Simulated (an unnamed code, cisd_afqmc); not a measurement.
Species: Sc, charge 0, quartet. This quartet is an excited state, 1.5 eV above the doublet at CCSD(T)/cc-pwCVQZ-DK (unnamed code).

Total energies in cc-pwCVTZ-DK, 11 correlated electrons, 5 frozen orbitals. Radicals and triplets start from unrestricted determinants; spin-orbit coupling is neglected. The -DK rows use spin-free X2C, correlate 3s3p of the metal (1s2s2p frozen) and give its partners the cc-pVXZ-DK valence sets. AFQMC is phaseless with a CISD trial state; ± is one standard error, without the phaseless bias. Outlying blocks are dropped, and bars are widened where a walk drifts. Over all cases where full CI ran beside it in this data, AFQMC minus full CI had a median of +0.1 mEh and passed +0.4 mEh in a tenth of the cases. Open-shell metal atoms are single determinants, not pure terms.

```tsv
method	program	energy (Eh)	minus CCSDT(Q) (mEh)
HF	unnamed code	-763.24665	360.87
MP2	unnamed code	-763.57730	30.21
CCSD	unnamed code	-763.59608	11.43
CCSD(T)	unnamed code	-763.60673	0.79
CCSDT(Q)	unnamed code	-763.60751	0.00
AFQMC/CISD	cisd_afqmc	-763.6065 ± 0.0003	1.0 ± 0.3
```
